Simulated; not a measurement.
Question: Cf II, 97 electrons, occupied as [Rn] 5f10 6d1 (not the ground configuration). Method: Dirac Kohn-Sham, PBEsol, spin-unpolarised, spherical densities, point nucleus; open shells are shared between the two j in proportion to 2j + 1; computed with a radial shooting solver on a logarithmic mesh with Libxc functionals. Some entries of the table are withheld. Estimate them.

orbital,occ.,eigenvalue (Ry),r(max) (bohr)
1s1/2,2,-9952.971,0.007184
2s1/2,2,-1905.035,0.04390
2p1/2,2,-1839.778,0.03074
2p3/2,4,-1452.392,0.04050
3s1/2,2,-490.6146,(1)
3p1/2,2,-461.1168,0.1148
3p3/2,4,-370.3690,0.1340
3d3/2,4,(2),0.1025
3d5/2,6,(3),0.1075
4s1/2,2,-129.7095,0.2761
4p1/2,2,-116.2125,0.2716
4p3/2,4,-91.79904,0.3082
4d3/2,4,-70.79917,0.2949
4d5/2,6,-66.42503,0.3051
4f5/2,6,(4),0.2556
4f7/2,8,(5),0.2600
5s1/2,2,-29.84120,0.5641
5p1/2,2,-24.36226,0.5769
5p3/2,4,-18.14404,0.6505
5d3/2,4,-10.21010,(6)
5d5/2,6,-9.28782,(7)
6s1/2,2,-4.53290,1.188
6p1/2,2,-2.93092,1.292
6p3/2,4,-1.98277,1.511
5f5/2,4.28571,-0.77212,0.8638
5f7/2,5.71429,-0.65341,0.8824
6d3/2,0.4,-0.45685,2.207
6d5/2,0.6,-0.41552,2.365

Answer: 
(1) 3s1/2 r(max) (bohr): 0.1244
(2) 3d3/2 eigenvalue (Ry): -325.1799
(3) 3d5/2 eigenvalue (Ry): -307.5018
(4) 4f5/2 eigenvalue (Ry): -38.74895
(5) 4f7/2 eigenvalue (Ry): -37.55008
(6) 5d3/2 r(max) (bohr): 0.6915
(7) 5d5/2 r(max) (bohr): 0.7148

Run time: the calculation behind this took 0.26 s of wall time on one thread (processor not recorded).
